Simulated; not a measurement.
Consider the ligand exchange at the Sn–N bond: `C[O][SnH]([CH3])[NH2]` + `OCC(F)(F)F` → `C[O][SnH]([CH3])[O]CC(F)(F)F` + NH₃.

Program: an electronic-structure code. Geometries: PBE0-D4/def2-TZVP. ΔE: electronic, gas phase. CCSD(T)/CBS is the MP2 limit (def2-TZVPP, def2-QZVPP) plus CCSD(T) − MP2 in def2-TZVPP, frozen cores. This one scheme is used for every species. Functionals use def2-TZVPP. B3LYP here is the variant with VWN-RPA as its local correlation; programs differ in this. def2 core potentials past Kr. For Sn outer-core shells are correlated without core-valence functions, which leaves a few kJ/mol of doubt a bond. One conformer a species, not always the lowest.

`C[O][SnH]([CH3])[NH2]`:

Cartesian coordinates in Å:
```
C -0.205 2.007 -1.176
O 0.699 1.068 -0.664
Sn 0.072 -0.754 -0.207
C -1.044 -0.628 1.600
N 1.709 -1.883 0.104
H 0.346 2.912 -1.453
H -0.973 2.302 -0.445
H -0.725 1.651 -2.079
H -0.763 -1.339 -1.581
H -1.921 0.004 1.456
H -1.366 -1.622 1.910
H -0.418 -0.192 2.379
H 2.303 -1.969 -0.711
H 2.286 -1.555 0.868
```

`OCC(F)(F)F`:

Z-matrix (Å, degrees):
```
C
C 1 1.515
O 1 1.395 2 112.2
H 1 1.091 2 107.8 3 -118.5
H 1 1.097 2 107.1 3 124.9
F 2 1.345 1 110.7 3 -58.4
F 2 1.332 1 112.6 3 61.7
F 2 1.338 1 110.5 3 -177.5
H 3 0.962 1 108.8 2 63.6
```

`C[O][SnH]([CH3])[O]CC(F)(F)F`:

Z-matrix (Å, degrees):
```
C
O 1 1.406
H 1 1.095 2 108.7
H 1 1.096 2 111.4 3 119.1
H 1 1.098 2 113.2 3 -119.7
Sn 2 1.958 1 122.8 3 147.8
O 6 1.984 2 104.6 1 95.8
C 6 2.112 2 107.8 1 -154.9
H 6 1.706 2 108.6 1 -21.5
C 7 1.384 6 122.6 2 -28.4
H 8 1.090 6 108.1 2 -30.6
H 8 1.090 6 109.1 2 -149.6
H 8 1.089 6 110.9 2 89.5
C 10 1.515 7 112.2 6 -81.3
H 10 1.096 7 109.6 6 160.4
H 10 1.099 7 113.6 6 39.7
F 14 1.333 10 112.7 7 -59.9
F 14 1.339 10 110.8 7 179.3
F 14 1.348 10 111.1 7 60.1
```

NH₃:

```xyz
4

N     0.242   -0.138   -0.044
H    -0.056   -0.201    0.922
H     0.326    0.846   -0.266
H    -0.511   -0.507   -0.612
```

| level | ΔE (kcal/mol) | difference from CCSD(T)/CBS |
| --- | --- | --- |
| PBE0-D4 | -8.4 | 1.3 |
| ωB97M-V | -9.3 | 0.4 |
| PBE0 | -6.8 | 2.9 |
| B3LYP | -7.5 | 2.2 |
| SCS-MP2/def2-TZVPP | -8.8 | 0.9 |
| CCSD/def2-TZVPP | -8.6 | 1.1 |
| HF/def2-QZVPP | -7.6 | 2.1 |
| MP2/def2-QZVPP | -9.4 | 0.3 |
| HF/CBS(def2) | -7.6 | 2.1 |
| MP2/CBS(def2) | -9.6 | 0.1 |
| CCSD(T)/CBS | -9.7 | 0 |

Largest T1 diagnostic among the species: 0.013.

In def2-TZVPP, CCSD(T) changes the Hartree–Fock value by −1.8 kcal/mol (the triples alone add −0.4 kcal/mol) and MP2 changes it by −1.6 kcal/mol. The D4 term adds −2.5 kcal/mol with B3LYP and −1.5 kcal/mol with PBE0; it sums over pairs of atoms, weighted by their polarisabilities, and B3LYP, whose exchange is more repulsive, gets the larger term.

CCSD(T)/CBS has its own doubt, a few kJ/mol and more with outer-core shells, so smaller differences from it don't rank the levels.

Wall times of runs on species here (4 to 19 atoms): PBE0-D4/def2-TZVPP single point (4 runs), 0.46 to 2.8 s each on 2 to 6 threads, plus one NVIDIA H100 GPU for 2 of the runs; B97M-V/def2-TZVPP single point (3 runs), 1.2 to 3.6 s each on 2 to 6 threads, plus one NVIDIA H100 GPU for one of the runs; MP2/def2-QZVPP single point (3 runs), 3.5 to 6.5 s each on 2 to 6 threads, plus one NVIDIA H100 GPU for 2 of the runs; CCSD(T)/def2-QZVPP single point, 10 s on 2 threads; CCSD(T)/def2-TZVPP single point (4 runs), 1.6 to 45 s each on 2 to 6 threads, plus one NVIDIA H100 GPU for 2 of the runs; PBE0-D4/def2-TZVP vibrational analysis (2 runs), 7.5 to 39 s each on 2 to 4 threads. They ran on AMD EPYC 7R13 or AMD EPYC 9R45 (where recorded). Some hosts and some GPUs were shared, and the program was a development build.
